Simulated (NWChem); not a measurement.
|  | SMILES | formula | geometry optimised at |
|---|---|---|---|
| A | [CH3][SnH2][CH3] | C2H8Sn | PBE0/def2-SVP |
| B | [Be]([NH2])[SiH3] | BeSiNH5 | PBE-D3(BJ)/def2-SVP |
| C | C[O][Ga]([OH])[F] | CH4FGaO2 | PBE0/def2-SVP |
| D | Cl/C=C\I | C2H2ClI | PBE0/def2-SVP |

Rank by dipole moment, lowest first, as NWChem gives it at TPSSh/def2-SVP; def2 core potentials past Kr. Flexible species stand in one conformer each, which need not be the lowest.

A (0.84 D), D (1.45 D), C (1.82 D), B (2.65 D)
